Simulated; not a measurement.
Values are calculated unless marked as measured or tabulated.
The einsteinium ion Es94+, configuration [He] 2s2 2p1 (the NIST ground configuration).

Level of theory: scalar-relativistic Kohn-Sham, SCAN, spin-polarised, spherical densities, finite nucleus; open shells are filled with parallel spins first (spin-orbit coupling, left out, can overturn this in heavy ions); meta-GGA in the generalised Kohn-Sham scheme; Fermi nuclear charge, rms radius 5.85 fm (estimated from 0.836 A^(1/3) + 0.57 fm) (a radial shooting solver on a logarithmic mesh with Libxc functionals).

Energy parts (eV):
total: -424689.94
kinetic: 586871.75
electron-nucleus: -1019217.89
Hartree: 10918.45
exchange-correlation: -3262.25

Orbitals (lengths in bohr, moments of r in powers of bohr; r(max) is where P^2 peaks):
orbital,occ.,eigenvalue (eV),r(max),<r^2>
1s up,1,-152366.5,0.007054,0.0002100
1s down,1,-152322.4,0.007053,0.0002098
2s up,1,-38467.71,0.04217,0.002939
2s down,1,-38387.39,0.04220,0.002943
2p up,1,-33394.66,0.03649,0.002668

The highest occupied level is 2p up at -33395 eV. For comparison, the ionisation energy in NIST's Atomic Spectra Database is 38100 eV (theoretical). In exact Kohn-Sham theory the highest level is minus the ionisation energy, but local and semilocal functionals leave it too shallow, through self-interaction and a potential that decays too fast; potentials with the right tail come closer. Summed over all electrons, <r^2> = 0.008970 bohr^2, which gives a Langevin (diamagnetic) susceptibility term of -0.0071 x 10^-6 cm^3/mol. The spin density at the nucleus is -719 e/bohr^3 (1s -3016, 2s 2296). The density falls to 0.001 e/bohr^3 at r = 0.22 bohr.

Empty levels of this run are not shown, since the potential may be unsettled where no density lies.

Timing: the calculation behind this needed 0.12 s of wall time on one thread (processor not recorded).
